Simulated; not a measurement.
Species: Th II. Configuration: [Rn] 6d1 7s2.

Method: Dirac Kohn-Sham, PBEsol, spin-unpolarised, spherical densities, finite nucleus; open shells fill j = l - 1/2 first; Fermi nuclear charge, rms radius 5.7848 fm; computed with a radial shooting solver on a logarithmic mesh with Libxc functionals.

Energy parts (eV):
part                       energy
total                  -721517.96
kinetic                 872403.11
electron-nucleus      -1851102.60
Hartree                 269492.38
exchange-correlation    -12310.85

Orbitals (lengths in bohr, moments of r in powers of bohr; r(max) is where P^2 peaks):
orbital	occ.	eigenvalue (eV)	<r^2>	r(max)	<r>
1s1/2	2	-109636.2	0.0002789	0.008456	0.01411
2s1/2	2	-20316.59	0.004122	0.05022	0.05849
2p1/2	2	-19596.65	0.002850	0.03602	0.04747
2p3/2	4	-16165.89	0.004018	0.04470	0.05742
3s1/2	2	-5096.383	0.02666	0.1416	0.1522
3p1/2	2	-4764.967	0.02398	0.1312	0.1431
3p3/2	4	-3979.310	0.03014	0.1485	0.1610
3d3/2	4	-3442.730	0.02268	0.1144	0.1390
3d5/2	6	-3281.416	0.02433	0.1190	0.1444
4s1/2	2	-1286.065	0.1244	0.3156	0.3317
4p1/2	2	-1137.041	0.1244	0.3117	0.3304
4p3/2	4	-934.4613	0.1526	0.3456	0.3665
4d3/2	4	-693.8321	0.1531	0.3338	0.3644
4d5/2	6	-656.3471	0.1622	0.3436	0.3753
4f5/2	6	-340.6261	0.1589	0.2941	0.3677
4f7/2	8	-331.0690	0.1635	0.2984	0.3732
5s1/2	2	-288.8949	0.5452	0.6610	0.6983
5p1/2	2	-231.9902	0.5962	0.6818	0.7286
5p3/2	4	-185.4671	0.7325	0.7538	0.8078
5d3/2	4	-101.8580	0.9482	0.8217	0.9137
5d5/2	6	-95.0115	1.008	0.8458	0.9421
6s1/2	2	-52.9329	2.627	1.414	1.534
6p1/2	2	-36.4312	3.282	1.544	1.711
6p3/2	4	-28.4558	4.176	1.728	1.929
7s1/2	2	-10.0790	15.37	3.357	3.714
6d3/2	1	-9.8507	8.979	2.308	2.796
6d5/2	0	-9.2208	9.729	2.400	2.910

The highest occupied level is 6d3/2 at -9.851 eV. Summed over all electrons, <r^2> = 88.75 bohr^2, which gives a Langevin (diamagnetic) susceptibility term of -70.3 x 10^-6 cm^3/mol.

The calculation behind this took 0.21 s of wall time on one thread of Intel Xeon Platinum 8375C. The host was shared, so the time is rough.
